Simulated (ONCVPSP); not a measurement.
# Pseudopotential generation for W: ONCV, PBEsol, scalar-relativistic.

tungsten, optimised norm-conserving Vanderbilt (ONCV), made with ONCVPSP 4.0.1 (PBEsol, scalar-relativistic). Core [Xe] 4f14, reference 5d3 (charge +3). Waves: s scattering state at 0.14 Ha: rc 1.55 bohr, ncon 4, nbas 7, qcut 4.6 1/bohr, 2 projectors, debl 1.7 Ha; p scattering state at 0.29 Ha: rc 1.60 bohr, ncon 5, nbas 9, qcut 5.6 1/bohr, 3 projectors, debl 1.4 Ha; 5d: rc 1.55 bohr, ncon 4, nbas 8, qcut 7 1/bohr, 2 projectors, debl 1.8 Ha. Local part: polynomial inside 1.20 bohr (lpopt 5, dvloc0 0 Ha). Core correction: Teter function, fcfact 5.75, rcfact 1.45.

Question: Does the generator finish with these settings?

Answer: No. ONCVPSP 4.0.1 stopped with "optimize: ERROR ps0norm > uunorm, code will stop": the continuity conditions at rc already need more norm inside rc than the all-electron wave has, so norm conservation cannot be met. It happened in the s channel.

The ONCVPSP run behind this lasted 0.58 s of wall time on one thread (processor not recorded). Launch command: `oncvpsp.x < W.dat > W.out`.
